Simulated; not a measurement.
Reactions of C2H8ClNSi, SMILES `CC(Cl)[SiH2]N`.

Computed with an electronic-structure code on PBE0-D4/def2-TZVP structures; ΔE is electronic, products minus reactants. CCSD(T)/CBS adds triple-zeta CCSD(T) − MP2 to the extrapolated MP2 energy (def2 sets, frozen cores). This one scheme is used for every species. For Ge, Se, Ti outer-core shells are correlated without core-valence functions, which leaves a few kJ/mol of doubt a bond. Scalar relativity is left out up to krypton. Each species was taken in one conformer, which may not be the lowest.

```
                                                                                reaction  MP2/CBS(def2) (kcal/mol)
`CC(Cl)[SiH2]N` + `[OH][Ti]([F])([Cl])[SeH]` → `C[Se][Ti]([OH])([F])[Cl]` + `N[SiH2]CCl`                       1.4
                                     `CC(Cl)[SiH2]N` + `N=CCO` → `COCC=N` + `N[SiH2]CCl`                      18.0
                                           `CC(Cl)[SiH2]N` + H₂O → `CC(O)Cl` + `N[SiH3]`                      17.5
                                       `CC(Cl)[SiH2]N` + GeH₄ → `N[SiH2][GeH3]` + `CCCl`                      -2.5
                                         `CC(Cl)[SiH2]N` + `NCN` → `NCN[SiH2]N` + `CCCl`                     -16.4
                         `CC(Cl)[SiH2]N` + `N[SiH](S)Cl` → `N[SiH2]S[SiH](N)Cl` + `CCCl`                     -20.7
                               `CC(Cl)[SiH2]N` + `C[SiH2]O` → `C[SiH2]O[SiH2]N` + `CCCl`                     -31.8
                                        `CC(Cl)[SiH2]N` + CH₃OH → `COC(C)Cl` + `N[SiH3]`                      10.9
                         `CC(Cl)[SiH2]N` + `[NH2][GeH3]` → `N[SiH2][GeH2][NH2]` + `CCCl`                      -1.5
```

Q: Give the CCSD(T)/CBS values in the same order. (Estimate.)

A: The calculation gave: 1.9, 16.2, 15.6, -3.5, -16.1, -19.6, -32.0, 9.8, -2.6 kcal/mol.

Largest T1 diagnostic: 0.023, for `[OH][Ti]([F])([Cl])[SeH]`.

Wall-clock times of runs on species here (3 to 14 atoms): PBE0-D4/def2-TZVP relaxation (22 runs), 0.8 s to 2.2 min each on 2 to 4 threads, plus one NVIDIA H100 GPU for 3 of the runs; PBE0-D4/def2-TZVP vibrational analysis (14 runs), 0.8 s to 3.3 min each on 2 to 4 threads. They ran on various AMD EPYC, Arm Neoverse and Intel Xeon processors (where recorded). Some hosts and some GPUs were shared, so the times are rough. The program was a development build.
